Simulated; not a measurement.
Results of a calculation; reference values are marked as such.
Eu+, configuration [Xe] 4f7 6s1. Code: a radial shooting solver on a logarithmic mesh with Libxc functionals. Model: Dirac Kohn-Sham, PBE, spin-unpolarised, spherical densities, finite nucleus; open shells are shared between the two j in proportion to 2j + 1; Fermi nuclear charge, rms radius 5.1115 fm.

Normalised radial functions P(r) = r R(r) (large component), r in bohr:

```
   r/bohr * 5p1/2 (the largest magnitude, 0.914, reaches the edge; | marks zero)
 0.002716                             *
 0.003162                             *
 0.003681                             *
  0.00432                             |*
 0.005029                             |*
 0.005854                             |*
 0.006815                             |*
 0.007934                             |*
 0.009237                             |*
  0.01075                             | *
  0.01262                             | *
  0.01469                             |  *
   0.0171                             |  *
  0.01991                             |   *
  0.02318                             |   *
  0.02698                             |    *
  0.03141                             |     *
  0.03686                             |     *
  0.04291                             |     *
  0.04996                             |     *
  0.05816                             |     *
  0.06771                             |   *
  0.07882                             |  *
  0.09176                             *
   0.1077                          *  |
   0.1254                       *     |
   0.1459                     *       |
   0.1699                    *        |
   0.1978                     *       |
   0.2303                       *     |
   0.2681                            *|
   0.3146                             |    *
   0.3662                             |         *
   0.4263                             |             *
   0.4963                             |            *
   0.5778                             |        *
   0.6726                             | *
    0.783                      *      |
   0.9189            *                |
     1.07      *                      |
    1.245  *                          |
     1.45  *                          |
    1.688     *                       |
    1.965         *                   |
    2.287               *             |
    2.684                    *        |
    3.125                        *    |
    3.638                          *  |
    4.235                            *|
     4.93                             *
     5.74                             *
    6.682                             *
    7.841                             *
    9.129                             *
    10.63                             *
    12.37                             *
```

5p1/2: eigenvalue -32.673 eV, 3 radial nodes at r = 0.0919, 0.274, 0.694 bohr, <r> = 1.56 bohr, 90 % of the charge inside 2.29 bohr.

The calculation behind this took 0.26 s of wall time on one thread (processor not recorded).
